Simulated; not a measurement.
A barrier at the coupled-cluster level

Start structure (AlNH4Cl2O, closed shell), relaxed at PBE0-D4/def2-TZVP:

| atom | x (Å) | y (Å) | z (Å) |
| --- | --- | --- | --- |
| Al1 | -0.6461 | -0.4693 | 0.0342 |
| O2 | -1.3995 | 0.9989 | -0.3943 |
| Cl3 | -0.4959 | -1.9966 | -1.4341 |
| Cl4 | -0.8968 | -1.1970 | 2.0136 |
| H5 | 1.1380 | 1.2563 | -0.1870 |
| N6 | 1.2047 | 0.2763 | 0.0754 |
| H7 | -2.3370 | 1.1132 | -0.5279 |
| H8 | 1.6153 | 0.2144 | 1.0019 |
| H9 | 1.8173 | -0.1964 | -0.5819 |

The step: AlHCl₂O ([OH][Al]([Cl])[Cl]) + NH₃ → AlNH₂Cl₂ ([NH2][Al]([Cl])[Cl]) + H₂O (still joined by a long Al–O bond); bonds formed: O2–H5; dative contacts that become bonds: Al1–N6; bonds broken: H5–N6; bonds weakened to dative contacts: Al1–O2. Program: an electronic-structure code. Basis: def2-TZVPP and def2-QZVPP. Cores are frozen in the correlated methods. Extrapolation: Hartree–Fock as exp(−7.88 √X), correlation as X^−2.97. Energies below are by CCSD(T) at an estimated basis limit (MP2 extrapolated from triple and quadruple zeta, plus CCSD(T) − MP2 in triple zeta).

Task: What are the electronic barrier and the energy of the step, from the start structure to the end structure? (To be estimated.)

Result: Computed: Barrier 28.52 kcal/mol; step energy 22.88 kcal/mol (uphill); reverse barrier, their difference, 5.64 kcal/mol. Barrier and step energy count from the start structure, the reverse barrier from the end structure.

The saddle point: One imaginary mode of 793i cm⁻¹.
```csv
pair,start (Å),saddle (Å),end (Å)
Al1–N6,2.00,1.87,1.79
O2–H5,2.56,1.13,0.97
Al1–O2,1.70,1.88,1.96
H5–N6,1.02,1.46,2.39
```

Zero-point energy (harmonic, PBE0-D4): ZPE is 35.15 kcal/mol at the start and 32.62 kcal/mol at the saddle, so the barrier goes from 28.52 to 25.99 kcal/mol.

The T1 diagnostic stays at or below 0.010.

Labels in which every atom is bracketed show which atoms are joined, not bond orders.

For scale, one of the runs: CCSD(T)/def2-TZVPP, 244 basis functions, launched by `dft run in.yaml --threads 4 --pin off --events-out ev --progress --plain --max-ram 9574MiB`. The run took 97 s on 4 CPU threads of an Arm Neoverse V2 (shared host), with 4.6 GiB of host memory at its peak.
